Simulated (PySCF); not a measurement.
Isomers of CH5BN2. Gas-phase values, no solvent. One relaxed conformer stands for each flexible species; it need not be the lowest. Strings in code marks are SMILES.

The S1–T1 gap (TDA) from two functionals at the same geometries (B3LYP-D3(BJ)/def2-TZVP), both in PySCF: PBE-D3(BJ)/def2-TZVP and B3LYP-D3(BJ)/def2-TZVP. B3LYP has the VWN-RPA correlation part, as in Gaussian. Excitations are Tamm–Dancoff values on a coarser integration grid. The basis has no diffuse functions, so Rydberg states are missing or too high.

```tsv
species	B3LYP-D3(BJ)/def2-TZVP (eV)
`[H]/N=B/NC` (C–N–B–N torsion 81°)	0.25
`N(B)/C=N/[H]` (H–B–N–C torsion 0°, B–N–C–N torsion 0°)	0.83
`B=NCN` (B–N–C–N torsion -12°, N–C–N–H torsion -177°)	0.41
`N/C(B)=N/[H]` (H–B–C–N torsion -122°, N–C–N–H torsion 7°)	0.83
```

Problem. What does PBE-D3(BJ)/def2-TZVP give for each?

Solution. 
- `[H]/N=B/NC` (C–N–B–N torsion 81°): 0.21
- `N(B)/C=N/[H]` (H–B–N–C torsion 0°, B–N–C–N torsion 0°): 0.48
- `B=NCN` (B–N–C–N torsion -12°, N–C–N–H torsion -177°): 0.16
- `N/C(B)=N/[H]` (H–B–C–N torsion -122°, N–C–N–H torsion 7°): 0.67
Over these rows, drawn at random from the members with no instability flagged (it was tested for open shells, ions and some series alone), PBE minus B3LYP-D3(BJ): mean -0.20 eV, from -0.35 eV to -0.04 eV.
